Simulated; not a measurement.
Reactions of C$_{2}$H$_{6}$BFOSi, SMILES `BC(=C)O[SiH2]F`.

Computed with an electronic-structure code on PBE0-D4/def2-TZVP structures; ΔE is electronic, products minus reactants. CCSD(T)/CBS is the MP2 limit (def2-TZVPP, def2-QZVPP) plus CCSD(T) − MP2 in def2-TZVPP, frozen cores. This one scheme is used for every species. Functionals use def2-TZVPP. For Ge outer-core shells are correlated without core-valence functions, which leaves a few kJ/mol of doubt a bond. Scalar relativity is left out up to krypton. One conformer a species, not always the lowest.

```tsv
reaction	ωB97X-V (kJ/mol)	ωB97M-V (kJ/mol)	PBE-D4 (kJ/mol)	CCSD(T)/CBS(def2) (kJ/mol)
`BC(=C)O[SiH2]F` + `[NH2][AlH2]` → `F[SiH2][NH][AlH2]` + `BC(=C)O`	20	20	15	20
`BC(=C)O[SiH2]F` + `[NH2][GeH3]` → `BC(=C)[NH][GeH3]` + `O[SiH2]F`	-31	-32	-36	-37
`BC(=C)O[SiH2]F` + `C=N` → `BN=C` + `C=CO[SiH2]F`	-98	-100	-114	-95
`BC(=C)O[SiH2]F` + `N[Si](O)(O)F` → `O[Si](O)(F)N[SiH2]F` + `BC(=C)O`	20	19	13	21
`BC(=C)O[SiH2]F` + `CO[SiH2]N` → `CO[SiH2]N[SiH2]F` + `BC(=C)O`	22	22	16	21
```

Largest T1 diagnostic: 0.016, for `BN=C`.

Wall times of runs on species here: PBE0-D4/def2-TZVP vibrational analysis (8 runs), 11 s to 6.5 min each. They ran on 2 to 4 threads of various Arm Neoverse and Intel Xeon processors (where recorded). Some shared hosts; development build.
